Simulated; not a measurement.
Values are calculated unless marked as measured or tabulated.
Excited configurations of Md: one electron is placed in a higher orbital outside [Rn] 5f13 7s1. The ground configuration is [Rn] 5f13 7s2. Code: a radial shooting solver on a logarithmic mesh with Libxc functionals. Model: Dirac Kohn-Sham, BLYP, spin-unpolarised, spherical densities, finite nucleus; open shells fill j = l - 1/2 first; Fermi nuclear charge, rms radius 5.89 fm (estimated from 0.836 A^(1/3) + 0.57 fm). Excitation = E - E(ground); binding = E(ion) - E, where the ion is the core of charge +1; n* = 1/sqrt(2 binding) in atomic units, and the quantum defect is n - n*.

outer orbital,excitation (eV),binding (eV),n*,quantum defect
6d3/2,3.476,3.340,2.018,3.982
7p1/2,2.935,3.881,1.872,5.128
7d3/2,5.474,1.342,3.185,3.815

The Delta-SCF ionisation energy is 6.815 eV (NIST Atomic Spectra Database: 6.6 eV, semi-empirical). Self-interaction in the functional shifts the binding energies and quantum defects, so they are the method's values and not measured ones. Spin polarisation and multiplet splitting are left out, so open shells lie too high by an amount that depends on their filling.

Beside tabulated values, note that spin-unpolarised runs miss the spin-polarisation part of the exchange energy of open shells.

Timing: 5 timed runs behind this needed 0.15 to 0.43 s of wall time each (median 0.17 s), on one thread (processor not recorded).
